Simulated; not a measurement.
FS, charge -1, singlet, geometry from GFN2-xTB (a state made from the parent by changing its charge) (a gas-phase anion, which may not be bound at this level). Base run: B3LYP/pcseg-1 run with an electronic-structure code.

Here is a job for the program.
Input:
```yaml
crystal:
  periodic: [false, false, false]
  atoms:
    - {symbol: F, position_ang: [-0.00000000, -0.00000000, -1.11677952]}
    - {symbol: S, position_ang: [0.00000000, 0.00000000, 0.62818848]}
basis:
  gaussian:
    orbitals: pcseg-1.json
hamiltonian:
  xc: b3lyp
total_charge: -1
```
The basis file holds pcseg-1 in the JSON format of the Basis Set Exchange.

Variants of this job, named by their change:

| change | ΔE vs base (mEh) |
|---|---|
| base | 0.000 |
| forces = on | 0.000 |
| accuracy = high | 0.000 |
| point_charge = charge:1.0 position_ang:3.3886, -0.291, 1.6075 | -148.3 |
| point_charge = charge:0.5 position_ang:-0.4346, 2.27, 2.8629 | -75.231 |
| fitting.mean_field = cc-pVTZ-JKFIT | -0.041 |
| final_grid = 14, 28, 59 | 0.000 |
| lower_state_search = off | 0.000 |
| lower_state_search = light | 0.000 |
| final_grid = 10, 20, 41 | 0.000 |
| fitting.mean_field = def2-universal-JKFIT | -0.023 |

A gas-phase anion may not be bound at this level; its values then depend on the basis.
